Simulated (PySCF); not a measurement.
## Do core-level shifts follow atomic charges?

C5H9F3Ge.
SMILES with atom numbers: `[CH3:1][C:2]1([C:3]([F:4])([F:5])[F:6])[CH2:7][GeH2:8][CH2:9]1`

Binding energies: delta-SCF UKS SCAN, pcX-2 on the ionised atom, pcseg-1 elsewhere, spin-free X2C (PySCF). Charges: PBE0/pcSseg-1 ground-state density, for the ionised atom.

```tsv
atom	environment	C 1s (eV)	Mulliken (e)	IAO (e)	Hirshfeld (e)	ESP (e)
C7	sp3 carbon bound to germanium	290.19	-0.326	-0.510	-0.164	-0.472
C1	methyl carbon	290.82	-0.132	-0.412	-0.125	-0.660
C2	four-membered-ring carbon	291.42	-0.691	+0.002	-0.011	+0.345
C3	CF3 carbon	297.74	+0.940	+0.801	+0.260	+0.593
```

Q: Give the correlation coefficient and slope of binding energy on charge for each scheme.

A: Hirshfeld: r = 0.98, slope 17.9 eV per e; IAO: r = 0.97, slope 5.7 eV per e; Mulliken: r = 0.90, slope 4.5 eV per e; ESP: r = 0.77, slope 4.4 eV per e. On 4 points no scheme stands out.

Q: The point-charge model writes a binding energy as kq + V + constant, with V the potential of the other atoms' charges at the site. What does it give with the ESP charges?

A: V = Σ 14.40 eV Å × q/r over all other atoms: +6.53 eV at C7, +9.12 eV at C1, -4.60 eV at C2, -6.52 eV at C3. Fitting binding energy − V to q gives k = 17.2 eV per e and leaves an rms residual of 1.48 eV, against 1.93 eV for the fit on q alone. The model has no term for differences in relaxation between sites.

One conformer (not necessarily the lowest) at the PBE0-D3(BJ)/def2-SVP geometry, without solvent, vibrations or thermal averaging.

Shape of the structure used: `[CH3:1][C:2]1([C:3]([F:4])([F:5])[F:6])[CH2:7][GeH2:8][CH2:9]1`: C1–C2–C3–F4 -60°.

Time and hardware: of two timed runs behind this (inputs of 18 atoms), the shorter took 46 s of wall time and the longer 2 min, on one thread of Arm Neoverse V1. Among them: PBE0/pcSseg-1 NMR shielding, 46 s. The hosts were shared with other jobs, which can slow a run.
